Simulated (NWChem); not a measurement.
```
                SMILES          formula       geometry optimised at
-  -------------------  ---------------  --------------------------
A  [Mg]([OH])[O][SiH3]         MgSiH4O2               PBE0/def2-SVP
B        [CH3][GaH][F]           CH4FGa               PBE0/def2-SVP
C         [OH][Sn][Cl]  SnHOCl, singlet               PBE0/def2-SVP
D           [Cl][GeH3]           GeH3Cl  B3LYP/6-31G* (spherical d)
```

Rank by lowest singlet excitation energy, lowest first, as NWChem gives it at PBE/def2-SVPD, full TDDFT; def2 core potentials past Kr. Flexible species stand in one conformer each, which need not be the lowest.

C (3.83 eV), A (4.54 eV), B (5.29 eV), D (6.03 eV)
